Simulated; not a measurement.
A made-up structure of CH5BSi2, closed shell:

B1  (-0.156, 2.759, -1.290)
Si2  (-0.068, 0.999, -0.464)
C3  (0.004, -0.467, 0.220)
Si4  (0.110, -2.106, 0.985)
H5  (-0.268, 3.712, -0.587)
H6  (-0.095, 2.834, -2.475)
H7  (0.324, -0.074, -1.308)
H8  (1.547, -2.451, 1.166)
H9  (-0.553, -2.136, 2.317)
(Å)

It is relaxed with PBE-D4/def2-SVP and then PBE0-D4/def2-TZVP. Atoms count as bonded within 1.22 times the sum of their covalent radii (H–H: 0.88 Å). The end point is not checked to be a true minimum.

Task: Does its bonding change? (A judgement: the text doesn't fix the answer.)

Result: Computed: Yes. Formed: Si2–Si4, C3–H7; broken: Si2–H7.

Where it ends: The first stage lowers the energy by 3.36 eV in 44 steps. It ends as CH₅BSi₂ ([BH2][Si]1[CH][SiH2]1):
```
9
angstrom
B -0.1705 2.6050 -0.8323
Si -0.1217 0.7279 -0.2298
C 0.4756 -0.7865 -0.8218
Si 0.0827 -1.1837 0.9130
H 0.5065 3.4163 -0.2788
H -0.9149 2.9375 -1.7030
H 1.0079 -1.2148 -1.6603
H 1.1374 -1.5055 1.9144
H -1.1577 -1.9252 1.2646
```

Labels in which every atom is bracketed show which atoms are joined, not bond orders.

For scale, one of the runs: PBE0-D4/def2-TZVP relaxation, 166 basis functions, launched by `dft run in.yaml --threads 2 --pin off --events-out ev --progress --plain --max-ram 4352MiB`. The run took about 50 s on 2 CPU threads of an Arm Neoverse V2 (shared host).
